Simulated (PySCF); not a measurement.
hydrogen fluoride, charge +1, doublet, at a GFN2-xTB geometry (a state made from the parent by changing its charge; the spin is typed, not shown lowest); PySCF with CAMB3LYP/aug-cc-pVDZ, TDA.

A correct input:

The PySCF input:
```python
from pyscf import gto, scf, dft, tdscf

mol = gto.M(
    atom='''
F    -0.00000000   -0.00000000   -0.10443316
H     0.00000000    0.00000000    0.93989843
''',
    basis='aug-cc-pvdz',
    charge=1,
    spin=1,
    verbose=4,
)

mf = dft.UKS(mol)
mf.xc = 'camb3lyp'
mf.kernel()
td = mf.TDA()
td.nstates = 5
td.kernel()
td.analyze()
```

It converges to -99.84066 Eh.

Edit:
```diff
 mf.kernel()
-td = mf.TDA()
+td = mf.TDDFT_TDA()
 td.nstates = 5
```

### Question
What happens when this is run?

### Answer
The class name is misspelt. The run stops with an error: `AttributeError: 'UKS' object has no attribute 'TDDFT_TDA'`.

Edit:
```diff
 td.nstates = 5
+td.max_cycle = 1
 td.kernel()
```

### Question
What does the program do after this edit?

### Answer
td.max_cycle is too small. The run doesn't converge: `TD-SCF states [0, 1, 2, 3, 4] not converged.`.

Edit:
```diff
 ''',
-    basis='aug-cc-pvdz',
+    basis='sto-3g',
     charge=1,
```

### Question
What happens when this is run?

### Answer
A minimal basis was used for excited states. The run ends without an error and gives excitation energies of 0.18, 4.10, 12.22, 13.61, 14.03 eV, where the correct input gives 0.29, 3.50, 12.68, 13.80, 14.52 eV. In both lists the first root is not a real excitation: it moves the hole to the other π orbital, giving the other component of the degenerate ²Π ground state. Without spin–orbit coupling it should lie at zero; its finite value is an artefact of TDA on a UKS reference that breaks the π degeneracy.
